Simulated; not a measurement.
Reactions of C₂H₉BOSi, SMILES `BCC(O)[SiH3]`.

Program: an electronic-structure code. Geometries: PBE0-D4/def2-TZVP. ΔE: electronic, gas phase. CCSD(T)/CBS is the MP2 limit (def2-TZVPP, def2-QZVPP) plus CCSD(T) − MP2 in def2-TZVPP, frozen cores. This one scheme is used for every species. Functionals use def2-TZVPP. Each species was taken in one conformer, which may not be the lowest.

```
                                                                reaction  ωB97X-V (kJ/mol)  PBE-D4 (kJ/mol)  CCSD/CBS(def2) (kJ/mol)  CCSD(T)/CBS(def2) (kJ/mol)
                             `BCC(O)[SiH3]` + H₂S → `OC([SiH3])S` + `BC`                10                3                       12                          10
`BCC(O)[SiH3]` + `[OH][Al]([OH])[F]` → `[OH][Al]([F])[O][SiH3]` + `BCCO`              -127             -110                     -133                        -128
               `BCC(O)[SiH3]` + `N[SiH2]F` → `BN[SiH2]F` + `CC(O)[SiH3]`              -130             -130                     -131                        -132
                               `BCC(O)[SiH3]` + H₂ → `CC(O)[SiH3]` + BH₃               -15               -3                      -18                         -13
                 `BCC(O)[SiH3]` + `O[SiH3]` → `OC([SiH3])O[SiH3]` + `BC`                11               11                       20                          19
```

Largest T1 diagnostic: 0.013, for `OC([SiH3])O[SiH3]`.

Wall times of runs on species here (2 to 14 atoms): PBE-D4/def2-TZVPP single point (14 runs), 0.1 to 3.7 s each; wB97X-V/def2-TZVPP single point (14 runs), 0.15 to 12 s each; PBE0-D4/def2-TZVP relaxation (14 runs), 0.15 to 61 s each; PBE0-D4/def2-TZVP vibrational analysis (12 runs), 0.15 s to 3.2 min each. They ran on 2 to 4 threads of various Arm Neoverse and Intel Xeon processors (where recorded). Some hosts were shared, and the program was a development build.
